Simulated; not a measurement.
A run on CH₃F₂STa, SMILES `[CH3][Ta]([F])([F])=[S]` with other settings.

```yaml
crystal:
  periodic: [false, false, false]
  atoms:
    - {symbol: C, position_ang: [-0.927351, -0.089557, 0.600668]}
    - {symbol: Ta, position_ang: [0.838873, -0.028225, -0.584640]}
    - {symbol: F, position_ang: [1.981247, -1.337163, 0.089328]}
    - {symbol: F, position_ang: [0.301358, -0.235300, -2.356863]}
    - {symbol: S, position_ang: [1.630185, 1.942525, -0.240358]}
    - {symbol: H, position_ang: [-1.406832, -1.069983, 0.488588]}
    - {symbol: H, position_ang: [-0.693620, 0.072768, 1.656845]}
    - {symbol: H, position_ang: [-1.631761, 0.687734, 0.290632]}
basis:
  gaussian: {orbitals: x2c-TZVPPall}
hamiltonian: {xc: {name: r2SCAN0}, dispersion: d3bjatm, pseudopotentials: {relativity: scalar}}
```

```sh
$ dft run in.yaml --threads 4 --pin off --events-out ev --progress --plain --max-ram 10444MiB
```

Shortened log:

```
Functional definition: r2SCAN0
1942 factors; their error is unknown
mean field evaluation 1: about -442073.4641 eV, gradient 7.5e1 eV
mean field evaluation 2: about -442040.5694 eV, gradient 1.6e2 eV
mean field evaluation 4: about -442082.6832 eV, gradient 1.2e1 eV
mean field evaluation 8: about -442083.0272 eV, gradient 1.1e-1 eV
mean field evaluation 16: about -442083.6033 eV, gradient 3.7e-4 eV
mean field -442083.60328000 eV, -16246.2727655112 hartree, gradient 2.7e-5 eV, S^2 0.000000; 0 other end points of the search recorded, 0 dependent functions left out
reference -442083.60329650 eV, -16246.2727661177 hartree; 58, 58 occupied and 216, 216 virtual orbitals, 1942 factors
Total energy: -442083.66430192 eV, -16246.2750080255 hartree
Relativity: scalar
```

Hardware: 4 threads of an Arm Neoverse V2 on a shared host. Wall time 12 s, peak host memory 1.1 GiB.
